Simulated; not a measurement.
Consider the ligand exchange at a Ga–C bond: `C=C[CH2][GaH][Cl]` + `NCN` → `NC[NH][GaH][Cl]` + `C=CC`.

Gas-phase electronic energies from the program, PBE0-D4/def2-TZVP geometries. CCSD(T)/CBS adds triple-zeta CCSD(T) − MP2 to the extrapolated MP2 energy (def2 sets, frozen cores). Functionals use def2-TZVPP. B3LYP here is the variant with VWN-RPA as its local correlation; programs differ in this. For Ga outer-core shells are correlated without core-valence functions, which leaves a few kJ/mol of doubt a bond. Scalar relativity is left out up to krypton. Each species was taken in one conformer, which may not be the lowest.

`C=C[CH2][GaH][Cl]`:

Z-matrix (Å, degrees):
```
C
C 1 1.489
Ga 1 1.971 2 99.7
H 1 1.089 2 112.6 3 119.9
H 1 1.090 2 112.7 3 -114.7
C 2 1.333 1 125.6 3 84.5
H 2 1.089 1 116.1 3 -91.6
Cl 3 2.159 1 114.2 2 -101.3
H 3 1.558 1 129.8 2 70.8
H 6 1.086 2 121.6 1 3.4
H 6 1.083 2 121.2 1 -177.4
```

`NCN`:

Cartesian coordinates in Å:
```
N -1.088 -0.247 -0.744
C -0.274 0.314 0.303
N 1.154 0.077 0.125
H -0.698 0.004 -1.645
H -1.095 -1.258 -0.693
H -0.668 -0.064 1.257
H -0.418 1.399 0.310
H 1.698 0.661 0.750
H 1.389 -0.886 0.336
```

`NC[NH][GaH][Cl]`:

```xyz
11

N    -1.212   -1.143   -1.052
C    -0.006   -0.996   -0.273
N     0.054    0.138    0.628
Ga    1.145    1.572    0.511
Cl    0.864    3.006    2.086
H    -2.009   -1.332   -0.456
H    -1.412   -0.290   -1.561
H     0.837   -0.918   -0.967
H     0.135   -1.929    0.284
H    -0.590    0.082    1.403
H     2.194    1.809   -0.601
```

`C=CC`:

```xyz
9

C    -0.104    1.250    0.588
C     0.132    0.371   -0.375
C     0.008   -1.107   -0.236
H    -0.414    0.933    1.580
H     0.005    2.316    0.424
H     0.441    0.737   -1.353
H    -0.721   -1.508   -0.947
H     0.959   -1.603   -0.451
H    -0.306   -1.388    0.771
```

Q: Is it downhill or uphill in electronic energy at CCSD(T)/CBS, and by how much? (Best estimate.)

A: Computed: Downhill: ΔE = -14.3 kcal/mol.

Q: What do these levels give: PBE0-D4, B3LYP-D4, B2PLYP, PBE0, B3LYP, MP2/def2-TZVPP, SCS-MP2/def2-TZVPP, CCSD/def2-TZVPP, MP2/def2-QZVPP, SCS-MP2/def2-QZVPP, HF/CBS(def2), MP2/CBS(def2)? (Best estimate.)

A: The calculation gave: PBE0-D4 -13.0, B3LYP-D4 -14.2, B2PLYP -15.2, PBE0 -13.3, B3LYP -14.9, MP2/def2-TZVPP -14.4, SCS-MP2/def2-TZVPP -15.1, CCSD/def2-TZVPP -14.9, MP2/def2-QZVPP -14.3, SCS-MP2/def2-QZVPP -15.1, HF/CBS(def2) -16.7, MP2/CBS(def2) -14.0 kcal/mol.

Largest T1 diagnostic among the species: 0.013.

In def2-TZVPP, CCSD(T) changes the Hartree–Fock value by +1.7 kcal/mol (the triples alone add +0.2 kcal/mol) and MP2 changes it by +2.0 kcal/mol.

Wall times of runs on species here (9 to 11 atoms): PBE0-D4/def2-TZVPP single point (4 runs), 1.2 to 4.7 s each; B3LYP-D4/def2-TZVPP single point (4 runs), 1.4 to 7.5 s each; MP2/def2-QZVPP single point (4 runs), 7.5 to 35 s each; PBE0-D4/def2-TZVP relaxation (4 runs), 14 to 67 s each; PBE0-D4/def2-TZVP vibrational analysis (3 runs), 38 s to 3.9 min each; CCSD(T)/def2-TZVPP single point (4 runs), 11 s to 5.1 min each. They ran on 2 to 4 threads of Arm Neoverse V1 or Arm Neoverse V2 (where recorded). Some hosts were shared, and the program was a development build.
